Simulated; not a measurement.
Saddle point of CH7NO2Si, closed shell (CH₇NO₂Si ([CH3][Si]([NH2])([OH])[OH]) → SiNH₃O₂ ([NH][Si]([OH])[OH]) + CH₄; bonds formed: C2–H4; bonds broken: Si1–C2, N3–H4), PBE0-D4/def2-TZVP structure:

```
12
angstrom
Si -0.4182 0.5725 0.1541
C 0.9621 -1.0319 -0.2317
N -0.4471 0.9220 -1.4180
H 0.5079 -0.1778 -1.0879
O 0.3088 1.4724 1.3025
O -1.5876 -0.2321 0.9715
H 1.3697 -0.8458 0.7652
H 0.4024 -1.9642 -0.2422
H 1.8448 -1.1300 -0.8728
H -0.6967 1.7370 -1.9503
H -0.0059 1.3349 2.1990
H -2.2401 -0.6571 0.4108
```

Energies are electronic, without zero-point energy. Barriers and step energies count from the start structure reached by relaxing down the imaginary mode; all methods use the PBE0-D4 structures, on which another method's saddle can fall below an end. Program: an electronic-structure code. Basis: def2-TZVPP, with def2-QZVPP for the basis limit. Cores are frozen in the correlated methods. B3LYP uses VWN-RPA correlation. Extrapolation: Hartree–Fock as exp(−7.88 √X), correlation as X^−2.97.

```
      method  barrier (kJ/mol)  step energy (kJ/mol)
       SPW92             273.7                 225.4
      PBE-D4             289.1                 199.4
     BLYP-D4             303.0                 184.2
   r2SCAN-D4             306.7                 210.9
      B97M-V                 ?                 206.2
     PBE0-D4             314.2                 220.8
    B3LYP-D4             322.0                 203.6
  r2SCAN0-D4             323.6                 226.1
    BHLYP-D4             350.4                 225.0
CAM-B3LYP-D4             330.7                 216.4
     wB97X-V             330.6                 222.3
     wB97M-V             323.3                 216.7
      B2PLYP                 ?                 204.2
    PBE-QIDH             327.3                 228.1
  RPA on PBE             325.8                 201.9
          HF             393.6                 226.7
         MP2                 ?                 212.0
        CCSD             341.7                 217.8
     CCSD(T)             328.9                 212.6
```

Task: Fill in the withheld barriers. (An estimate is asked for; the value comes from the calculation.)

Result: By the calculation: B97M-V 320.2; B2PLYP 323.8; MP2 320.2 kJ/mol. Each is the energy of the saddle less that of the start structure, by the same method.

For comparison, the barrier by CCSD(T) at an estimated basis limit (MP2 extrapolated from triple and quadruple zeta, plus CCSD(T) − MP2 in triple zeta) is 326.9 kJ/mol.

No T1 diagnostic of these runs exceeds 0.014.

Labels in which every atom is bracketed show which atoms are joined, not bond orders.

For scale, one of the runs: CCSD(T)/def2-TZVPP, 264 basis functions, launched by `dft run in.yaml --threads 8 --pin off --events-out ev --progress --plain --max-ram 19148MiB`. The run took 68 s on 8 CPU threads of an Intel Xeon Platinum 8259CL (shared host), with 6.8 GiB of host memory at its peak.
